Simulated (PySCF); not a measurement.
C5H8Si. Atoms are numbered in the order given.

```xyz
14

C      1.8292     1.7898     0.4252
C      1.4434     0.6434     0.4482
C      0.9531    -0.7228     0.4774
C      0.5589    -1.4148    -0.8013
C     -0.5121    -1.0026     0.1761
Si    -1.6909     0.4005    -0.2241
H      2.1750     2.8082     0.4038
H      1.4147    -1.3475     1.2494
H      0.8009    -2.4777    -0.8905
H      0.6597    -0.8437    -1.7293
H     -0.9431    -1.8149     0.7727
H     -1.1312     1.2409    -1.3200
H     -1.9463     1.2473     0.9772
H     -2.9912    -0.1781    -0.6791
```
Charge 0, spin multiplicity 1.

Geometry: ωB97X-D3(BJ)/def2-SVP. The structure was generated by enumeration; whether it is a known compound was not checked.

Computed with B3LYP/def2-TZVP in PySCF.

Atomic charges (e):

```
atom  meta-Löwdin  Löwdin    IAO
----  -----------  ------  -----
C1          -0.23   -0.11  -0.25
C2          -0.04   -0.10  -0.03
C3          -0.09   -0.20  -0.13
C4          -0.20   -0.19  -0.26
C5          -0.33   -0.31  -0.41
Si6          0.52    0.30   0.66
H7           0.17    0.13   0.20
H8           0.13    0.16   0.16
H9           0.12    0.13   0.15
H10          0.12    0.14   0.15
H11          0.12    0.15   0.15
H12         -0.10   -0.03  -0.13
H13         -0.10   -0.04  -0.13
H14         -0.11   -0.04  -0.13
```

Computed Mayer and Wiberg (Löwdin basis) orders of the bonds:
```json
[
 {"bond": "C1–C2", "Mayer": "2.81", "Wiberg": "2.93"},
 {"bond": "C2–C3", "Mayer": "1.20", "Wiberg": "1.26"},
 {"bond": "C3–C4", "Mayer": "0.90", "Wiberg": "1.19"},
 {"bond": "C3–C5", "Mayer": "0.87", "Wiberg": "1.14"},
 {"bond": "C4–C5", "Mayer": "0.95", "Wiberg": "1.23"},
 {"bond": "C5–Si6", "Mayer": "0.97", "Wiberg": "1.11"},
 {"bond": "C1–H7", "Mayer": "0.93", "Wiberg": "0.92"},
 {"bond": "C3–H8", "Mayer": "0.97", "Wiberg": "0.80"},
 {"bond": "C4–H9", "Mayer": "0.96", "Wiberg": "0.87"},
 {"bond": "C4–H10", "Mayer": "0.97", "Wiberg": "0.86"},
 {"bond": "C5–H11", "Mayer": "0.94", "Wiberg": "0.82"},
 {"bond": "Si6–H12", "Mayer": "0.95", "Wiberg": "0.94"},
 {"bond": "Si6–H13", "Mayer": "0.95", "Wiberg": "0.95"},
 {"bond": "Si6–H14", "Mayer": "0.95", "Wiberg": "0.95"}
]
```
